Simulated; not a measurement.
A set of 12 reactions (ligand exchange), with CCSD(T)/CBS values in kJ/mol:

| reaction | ΔE |
| --- | --- |
| `N[SiH2][SiH2]S` + H–F → `N[SiH2][SiH2]F` + H₂S | -59.9 |
| `O[BH][SnH2][OH]` + H–F → `[OH][SnH2][F]` + `BO` | -75.2 |
| `C/C=N/C[SiH3]` + H₂Se → `[SiH3][SeH]` + `C/C=N/C` | -69.6 |
| `[CH3][Ta](=[O])([F])[Cl]` + NH₃ → `[CH3][Ta]([NH2])(=[O])[Cl]` + H–F | 64.2 |
| `N[SiH2][SiH2]S` + H₂Se → `N[SiH2][SiH2][SeH]` + H₂S | -11.9 |
| `C[SiH2][GaH][Br]` + NH₃ → `C[SiH2][GaH][NH2]` + HBr | 93.1 |
| `CC(C)[SiH2]O` + `O[SiH](O)O` → `O[SiH2]O[SiH](O)O` + `CCC` | -141.3 |
| `[NH2][Sn]([F])([F])[Cl]` + NH₃ → `[NH2][Sn]([NH2])([F])[F]` + HCl | 71.6 |
| `O[BH][SnH2][OH]` + HBr → `[OH][SnH2][Br]` + `BO` | -125.7 |
| `N[SiH2][SiH2]S` + `[SH][GeH3]` → `N[SiH2][S][GeH3]` + `[SiH3]S` | -78.6 |
| `S[SiH](Cl)[SeH]` + CH₃NH₂ → `CN[SiH](S)Cl` + H₂Se | -7.3 |
| `CC(C)[SiH2]O` + `N[Si](O)(O)O` → `O[SiH2]N[Si](O)(O)O` + `CCC` | -90.8 |

Gas-phase electronic energies from the program, PBE0-D4/def2-TZVP geometries. CCSD(T)/CBS is the MP2 limit (def2-TZVPP, def2-QZVPP) plus CCSD(T) − MP2 in def2-TZVPP, frozen cores. This one scheme is used for every species. Double bonds are as drawn, so ΔE can hold a change between cis and trans. Functionals use def2-TZVPP. B3LYP here is the variant with VWN-RPA as its local correlation; programs differ in this. Elements past krypton have def2 core potentials. For Br, Ga, Ge, Se, Sn, Ta outer-core shells are correlated without core-valence functions, which leaves a few kJ/mol of doubt a bond. Scalar relativity is left out up to krypton. Each species was taken in one conformer, which may not be the lowest.

(1) Give the mean, mean absolute and largest difference (level minus CCSD(T)/CBS, kJ/mol) for: PBE-D4, r2SCAN-D4, PBE0-D4, B3LYP-D4, ωB97X-V, B2PLYP, r2SCAN, MP2/def2-TZVPP, SCS-MP2/def2-TZVPP, CCSD/def2-TZVPP, CCSD(T)/def2-TZVPP, HF/def2-QZVPP, MP2/def2-QZVPP, MP2/CBS(def2). (Estimate.)

The largest T1 diagnostic in the set is 0.019, for `[CH3][Ta](=[O])([F])[Cl]` (customary mark 0.02).

CCSD(T)/CBS is a level of theory with its own doubt, and the functionals carry their triple-zeta basis error, so these figures describe this set and don't rank the functionals.

Results:

(1) The program gave:
```csv
level,mean,mean absolute,largest
PBE-D4,6.9,6.9,14.0
r2SCAN-D4,1.7,3.8,16.4
PBE0-D4,5.3,5.3,9.3
B3LYP-D4,0.6,4.7,11.7
ωB97X-V,0.8,4.5,15.0
B2PLYP,-1.4,4.6,-11.8
r2SCAN,1.5,4.2,17.5
MP2/def2-TZVPP,-0.6,2.2,-7.7
SCS-MP2/def2-TZVPP,-2.3,3.4,-7.7
CCSD/def2-TZVPP,-0.5,3.5,-8.0
CCSD(T)/def2-TZVPP,0.4,3.0,7.9
HF/def2-QZVPP,-7.5,16.5,-31.1
MP2/def2-QZVPP,-1.1,2.1,-8.9
MP2/CBS(def2),-1.0,3.3,-9.7
```

Wall times of runs on species here (2 to 15 atoms): PBE-D4/def2-TZVPP single point (34 runs), 0.2 to 16 s each on 2 to 4 threads, plus one NVIDIA H100 GPU for 2 of the runs; B3LYP-D4/def2-TZVPP single point (34 runs), 0.25 to 15 s each on 2 to 4 threads, plus one NVIDIA H100 GPU for 2 of the runs; MP2/def2-QZVPP single point (27 runs), 4.9 to 70 s each on 2 to 4 threads, plus one NVIDIA H100 GPU for 2 of the runs; PBE0-D4/def2-TZVP vibrational analysis (30 runs), 1.2 s to 6.4 min each on 2 to 4 threads. They ran on various AMD EPYC, Arm Neoverse and Intel Xeon processors (where recorded). Some hosts and some GPUs were shared, so the times are rough. The program was a development build.
